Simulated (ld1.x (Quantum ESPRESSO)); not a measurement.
## iodine (I): TM semilocal pseudisation with PBE, scalar-relativistic reference atom.

ld1.x (Quantum ESPRESSO) 7.5 was run on this input:

```
&input
   title='I', zed=53., rel=1, dft='PBE', iswitch=3,
   config='[Kr] 4d10 5s2 5p5',
   nld=3, rlderiv=1.80, eminld=-6.0, emaxld=5.0, deld=0.02
 /
 &inputp
   pseudotype=1, tm=.true., lloc=2,
   nlcc=.true., new_core_ps=.true.,
   file_pseudopw='I.pp', file_wfcaegen='ae.wfc', file_wfcncgen='nc.wfc'
 /
3
5S  1  0   2.00   0.00  1.65  1.65  0.0
5P  2  1   5.00   0.00  1.45  1.45  0.0
4D  3  2  10.00   0.00  1.05  1.05  0.0
 &test
   configts(1)='4d10 5s2 5p5'
 /
```

Command:

```bash
ld1.x < I.in > I.out
```

The program printed (shortened: banner, matrices, multipoles, cross overlaps and the repeated all-electron block are left out):

```
Program LD1 v.7.5
     --------------------------- All-electron run ----------------------------

     I
     scalar relativistic calculation

     atomic number is 53.00
     dft =PBE   lsd =0 sic =0 latt =0  beta=0.20 tr2=1.0E-14
     Exchange-correlation= PBE
                           (   1   4   3   4   0   0   0)
     mesh =1247 r(mesh) =  99.95380 a.u. xmin = -7.00 dx = 0.01250
     1 Ry =  13.60569312 eV, c = 137.03599908

     n l     nl                  e(Ry)          e(Ha)          e(eV)
     1 0     1S 1( 2.00)     -2424.3583     -1212.1792    -32985.0753
     2 0     2S 1( 2.00)      -374.5694      -187.2847     -5096.2757
     2 1     2P 1( 6.00)      -336.1798      -168.0899     -4573.9590
     3 0     3S 1( 2.00)       -75.5998       -37.7999     -1028.5883
     3 1     3P 1( 6.00)       -63.1611       -31.5805      -859.3504
     4 0     4S 1( 2.00)       -13.2735        -6.6367      -180.5947
     4 1     4P 1( 6.00)        -9.3762        -4.6881      -127.5694
     3 2     3D 1(10.00)       -44.5378       -22.2689      -605.9680
     4 2     4D 1(10.00)        -3.6954        -1.8477       -50.2791
     5 0     5S 1( 2.00)        -1.2794        -0.6397       -17.4072
     5 1     5P 1( 5.00)        -0.5208        -0.2604        -7.0858

     final scf error:  6.9E-15 reached in  24 iterations

     Etot =  -14232.800439 Ry,   -7116.400219 Ha, -193647.115053 eV

     Ekin =   14939.887313 Ry,    7469.943657 Ha,  203267.522078 eV
     Encl =  -34438.631382 Ry,  -17219.315691 Ha, -468561.450163 eV
     Eh   =    5627.968328 Ry,    2813.984164 Ha,   76572.409982 eV
     Exc  =    -362.024698 Ry,    -181.012349 Ha,   -4925.596949 eV

     normalization and overlap integrals

     s(1S/1S) =  1.000000  <r> =   0.0272  <r2> =    0.0010  r(max) =   0.0175
     s(2S/2S) =  1.000000  <r> =   0.1172  <r2> =    0.0162  r(max) =   0.0995
     s(2P/2P) =  1.000000  <r> =   0.1025  <r2> =    0.0128  r(max) =   0.0794
     s(3S/3S) =  1.000000  <r> =   0.3141  <r2> =    0.1127  r(max) =   0.2843
     s(3P/3P) =  1.000000  <r> =   0.3121  <r2> =    0.1130  r(max) =   0.2807
     s(4S/4S) =  1.000000  <r> =   0.7400  <r2> =    0.6185  r(max) =   0.6820
     s(4P/4P) =  1.000000  <r> =   0.7920  <r2> =    0.7147  r(max) =   0.7169
     s(3D/3D) =  1.000000  <r> =   0.2886  <r2> =    0.0986  r(max) =   0.2327
     s(4D/4D) =  1.000000  <r> =   0.9213  <r2> =    0.9944  r(max) =   0.7825
     s(5S/5S) =  1.000000  <r> =   1.9657  <r2> =    4.3827  r(max) =   1.6984
     s(5P/5P) =  1.000000  <r> =   2.4752  <r2> =    7.0926  r(max) =   2.0233

     ------------------------ End of All-electron run ------------------------

     --------------------- Generating NC pseudopotential ---------------------

      Generating local pot.: lloc=2, matching radius rcloc =   1.0500

      Computing core charge for nlcc:

       r > 0.56 : true rho core
      Core charge pseudized with two Bessel functions
      Integrated core pseudo-charge :  16.29

      Wfc   5S  rcut= 1.657  Using Troullier-Martins method

      Wfc   5P  rcut= 1.462  Using Troullier-Martins method

     ------------------- End of pseudopotential generation -------------------

     Computing logarithmic derivative in   1.79675
     Computing logarithmic derivative in   1.79675
     Computing the partial wave expansion
     R is outside the sphere for l=    0 j= 0.00
     R is outside the sphere for l=    1 j= 0.00
       no projector for channel:   2

     ---------------------- Testing the pseudopotential ----------------------

     I
     scalar relativistic calculation

     atomic number is 53.00   valence charge is 17.00
     dft =PBE   lsd =0 sic =0 latt =0  beta=0.20 tr2=1.0E-14
     mesh =1247 r(mesh) =  99.95380 xmin = -7.00 dx = 0.01250

     n l     nl             e AE (Ry)        e PS (Ry)    De AE-PS (Ry)
     3 2     4D   1(10.00)       -3.69545       -3.69551        0.00006
     1 0     5S   1( 2.00)       -1.27940       -1.27941        0.00001
     2 1     5P   1( 5.00)       -0.52079       -0.52078       -0.00002

     eps = 1.9E-15  iter = 22

     Etot =  -14232.800439 Ry,   -7116.400219 Ha, -193647.115053 eV
     Etotps =  -272.588061 Ry,    -136.294030 Ha,   -3708.749500 eV

     Ekin =     149.564208 Ry,      74.782104 Ha,    2034.924723 eV
     Encl =    -528.491459 Ry,    -264.245729 Ha,   -7190.492608 eV
     Ehrt =     184.232254 Ry,      92.116127 Ha,    2506.607509 eV
     Ecxc =     -80.837921 Ry,     -40.418961 Ha,   -1099.855953 eV
     (Ecc =     -50.218800 Ry,     -25.109400 Ha,    -683.261587 eV)
     Epseu=       2.944858 Ry,       1.472429 Ha,      40.066828 eV

     ---------------------- End of pseudopotential test ----------------------
```

Generation and configuration tests took about 1.1 s on one core of a shared server CPU.

Transferability test of the new file with ld1.x, input:

```
&input
   title='I', zed=53., rel=1, dft='PBE', iswitch=2,
   config='[Kr] 4d10 5s2 5p5'
 /
 &test
   file_pseudo='I.pp', nconf=8,
   configts(1)='4d10 5s2 5p5',
   configts(2)='4d10 5s2 5p4',
   configts(3)='4d10 5s2 5p3',
   configts(4)='4d10 5s2 5p2',
   configts(5)='4d10 5s2 5p1',
   configts(6)='4d10 5s1 5p6',
   configts(7)='4d10 5s2 5p4.5',
   configts(8)='4d9 5s2 5p5'
 /
```

```bash
ld1.x < I.test.in > I.test.out
```

Pseudopotential blocks of its output, shortened (energy terms left out):

```
     ---------------------- Testing the pseudopotential ----------------------

     n l     nl             e AE (Ry)        e PS (Ry)    De AE-PS (Ry)
     3 2     4D   1(10.00)       -3.69545       -3.69551        0.00006
     1 0     5S   1( 2.00)       -1.27940       -1.27941        0.00001
     2 1     5P   1( 5.00)       -0.52079       -0.52078       -0.00002

     eps = 6.7E-15  iter = 21

     Etot =  -14232.800439 Ry,   -7116.400219 Ha, -193647.115053 eV
     Etotps =  -272.588060 Ry,    -136.294030 Ha,   -3708.749493 eV

     ---------------------- End of pseudopotential test ----------------------

          ---------------------- Testing the pseudopotential ----------------------

     n l     nl             e AE (Ry)        e PS (Ry)    De AE-PS (Ry)
     3 2     4D   1(10.00)       -4.39627       -4.38822       -0.00805  !
     1 0     5S   1( 2.00)       -1.92933       -1.92733       -0.00200
     2 1     5P   1( 4.00)       -1.12812       -1.12685       -0.00127

     eps = 6.2E-15  iter = 17

     Etot =  -14231.982320 Ry,   -7115.991160 Ha, -193635.983973 eV
     Etotps =  -271.770293 Ry,    -135.885146 Ha,   -3697.623203 eV
     dEtot_ae =       0.818119 Ry
     dEtot_ps =       0.817767 Ry,   Delta E=       0.000352 Ry

     ---------------------- End of pseudopotential test ----------------------

          ---------------------- Testing the pseudopotential ----------------------

     n l     nl             e AE (Ry)        e PS (Ry)    De AE-PS (Ry)
     3 2     4D   1(10.00)       -5.18798       -5.16975       -0.01823  !
     1 0     5S   1( 2.00)       -2.64620       -2.64119       -0.00501  !
     2 1     5P   1( 3.00)       -1.79929       -1.79628       -0.00302

     eps = 1.1E-15  iter = 14

     Etot =  -14230.523651 Ry,   -7115.261826 Ha, -193616.137782 eV
     Etotps =  -270.313370 Ry,    -135.156685 Ha,   -3677.800762 eV
     dEtot_ae =       2.276787 Ry
     dEtot_ps =       2.274690 Ry,   Delta E=       0.002098 Ry

     ---------------------- End of pseudopotential test ----------------------

          ---------------------- Testing the pseudopotential ----------------------

     n l     nl             e AE (Ry)        e PS (Ry)    De AE-PS (Ry)
     3 2     4D   1(10.00)       -6.05451       -6.02710       -0.02741  !
     1 0     5S   1( 2.00)       -3.41498       -3.40686       -0.00812  !
     2 1     5P   1( 2.00)       -2.52054       -2.51666       -0.00388

     eps = 1.9E-15  iter = 12

     Etot =  -14228.368071 Ry,   -7114.184035 Ha, -193586.809613 eV
     Etotps =  -268.160808 Ry,    -134.080404 Ha,   -3648.513657 eV
     dEtot_ae =       4.432368 Ry
     dEtot_ps =       4.427252 Ry,   Delta E=       0.005116 Ry

     ---------------------- End of pseudopotential test ----------------------

          ---------------------- Testing the pseudopotential ----------------------

     n l     nl             e AE (Ry)        e PS (Ry)    De AE-PS (Ry)
     3 2     4D   1(10.00)       -6.98571       -6.95646       -0.02925  !
     1 0     5S   1( 2.00)       -4.22587       -4.21687       -0.00900  !
     2 1     5P   1( 1.00)       -3.28265       -3.28224       -0.00041

     eps = 8.8E-15  iter = 10

     Etot =  -14225.470376 Ry,   -7112.735188 Ha, -193547.384469 eV
     Etotps =  -265.265057 Ry,    -132.632528 Ha,   -3609.114957 eV
     dEtot_ae =       7.330063 Ry
     dEtot_ps =       7.323003 Ry,   Delta E=       0.007059 Ry

     ---------------------- End of pseudopotential test ----------------------

          ---------------------- Testing the pseudopotential ----------------------

     n l     nl             e AE (Ry)        e PS (Ry)    De AE-PS (Ry)
     3 2     4D   1(10.00)       -3.79157       -3.78080       -0.01077  !
     1 0     5S   1( 1.00)       -1.33222       -1.33184       -0.00038
     2 1     5P   1( 6.00)       -0.55997       -0.55935       -0.00062

     eps = 6.3E-15  iter = 21

     Etot =  -14232.034993 Ry,   -7116.017496 Ha, -193636.700626 eV
     Etotps =  -271.822422 Ry,    -135.911211 Ha,   -3698.332460 eV
     dEtot_ae =       0.765446 Ry
     dEtot_ps =       0.765638 Ry,   Delta E=      -0.000192 Ry

     ---------------------- End of pseudopotential test ----------------------

          ---------------------- Testing the pseudopotential ----------------------

     n l     nl             e AE (Ry)        e PS (Ry)    De AE-PS (Ry)
     3 2     4D   1(10.00)       -4.03310       -4.02948       -0.00362
     1 0     5S   1( 2.00)       -1.59469       -1.59385       -0.00084
     2 1     5P   1( 4.50)       -0.81530       -0.81475       -0.00054

     eps = 4.4E-15  iter = 26

     Etot =  -14232.467336 Ry,   -7116.233668 Ha, -193642.582957 eV
     Etotps =  -272.254994 Ry,    -136.127497 Ha,   -3704.217895 eV
     dEtot_ae =       0.333103 Ry
     dEtot_ps =       0.333066 Ry,   Delta E=       0.000037 Ry

     ---------------------- End of pseudopotential test ----------------------

          ---------------------- Testing the pseudopotential ----------------------

     n l     nl             e AE (Ry)        e PS (Ry)    De AE-PS (Ry)
     3 2     4D   1( 9.00)       -4.89422       -4.83490       -0.05933  !
     1 0     5S   1( 2.00)       -2.08844       -2.05801       -0.03043  !
     2 1     5P   1( 5.00)       -1.23376       -1.22206       -0.01170  !

     eps = 7.3E-15  iter = 19

     Etot =  -14228.519390 Ry,   -7114.259695 Ha, -193588.868420 eV
     Etotps =  -268.327827 Ry,    -134.163913 Ha,   -3650.786069 eV
     dEtot_ae =       4.281049 Ry
     dEtot_ps =       4.260233 Ry,   Delta E=       0.020816 Ry

     ---------------------- End of pseudopotential test ----------------------
```
